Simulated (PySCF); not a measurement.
Mapped SMILES: `[CH3:1]/[N:2]=[CH:3]\[SiH2:4][SiH2:5][GeH3:6]` (H(Xn): hydrogen on atom n).

Geometry: PBE0-D3(BJ)/def2-SVP; GIAO absolute shieldings from PySCF, gas phase, non-relativistic, averaged over equivalent atoms.

At PBE0/pcSseg-1 (195 basis functions, 27 s wall time on 1 thread of an Arm Neoverse V2, shared host):
| atoms | σ (ppm) |
| --- | --- |
| C3 | 10.8 |
| C1 | 131.6 |
| N2 | -213.3 |
| Si4 | 449.5 |
| Si5 | 459.1 |
| Ge6 | 1660.4 |
| H(C3) | 22.62 |
| H(Si4) | 26.96 |
| H(C1) | 27.60 |
| H(Si5) | 27.67 |
| H(Ge6) | 27.68 |

Predict the values at HF/pcSseg-1 on the same geometry.

## Answers


| atoms | σ at HF/pcSseg-1 | change |
| --- | --- | --- |
| C3 | 16.0 | +5.2 |
| C1 | 143.8 | +12.2 |
| N2 | -228.2 | -14.9 |
| Si4 | 473.1 | +23.6 |
| Si5 | 491.3 | +32.2 |
| Ge6 | 1783.4 | +123.0 |
| H(C3) | 23.21 | +0.59 |
| H(Si4) | 27.69 | +0.73 |
| H(C1) | 28.22 | +0.62 |
| H(Si5) | 28.47 | +0.80 |
| H(Ge6) | 28.34 | +0.66 |

The largest change is at Ge6 (germanium bonded to Si, 3 H). Cost: 195 basis functions, 15 s wall time on 1 thread of an Arm Neoverse V2, shared host.

Relativistic effects, spin–orbit coupling among them, are left out; they matter for Ge and for the light atoms bonded to it.
